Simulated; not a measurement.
`[SiH3]C[SiH2]C=S` and `C#C[SiH2]C[SiH3]` differ in one atom or group.

PBE0-D4/def2-TZVP geometries, multiplicity 1. Each molecule was computed in one conformer, which needn't be the lowest.

```csv
property,`[SiH3]C[SiH2]C=S`
LUMO energy (ωB97M-V/def2-TZVPP) / eV,-0.59
HOMO energy (PBE0/def2-TZVPP) / eV,-6.49
HOMO energy (PBE/def2-TZVPP) / eV,-5.29
size of the dipole moment (ωB97M-V/def2-TZVPP) / D,1.41
HOMO–LUMO gap (PBE0/def2-TZVPP) / eV,3.73
HOMO–LUMO gap (PBE/def2-TZVPP) / eV,1.60
```

Give the same properties after the change, and the shifts. (An estimate is asked.)

The calculation gave: 
```
                                          property  `C#C[SiH2]C[SiH3]`  shift
             LUMO energy (ωB97M-V/def2-TZVPP) / eV                1.56   2.15
                HOMO energy (PBE0/def2-TZVPP) / eV               -8.18  -1.69
                 HOMO energy (PBE/def2-TZVPP) / eV               -6.98  -1.69
size of the dipole moment (ωB97M-V/def2-TZVPP) / D                1.16  -0.25
              HOMO–LUMO gap (PBE0/def2-TZVPP) / eV                7.93   4.20
               HOMO–LUMO gap (PBE/def2-TZVPP) / eV                5.83   4.23
```

With PBE0 the HOMO falls by 1.69 eV and the LUMO rises by 2.52 eV, so the gap widens by about 4.21 eV. PBE moves the HOMO by -1.69 eV and ωB97M-V by -1.73 eV. Dipoles are sizes alone; their direction can turn.

Positive LUMOs are unbound, so they and the gaps depend on the basis.

Wall-clock times of runs on species here (13 atoms): PBE0-D4/def2-TZVPP single point (2 runs), 3.7 to 5.5 s each; B97M-V/def2-TZVPP single point, 14 s; wB97M-V/def2-TZVPP single point (2 runs), 15 to 19 s each; PBE0-D4/def2-TZVP relaxation (2 runs), 21 to 59 s each; PBE0-D4/def2-TZVP vibrational analysis, 4.1 min. They ran on 4 threads of Arm Neoverse V1 (where recorded). Some hosts were shared with other jobs. The program was a development build.
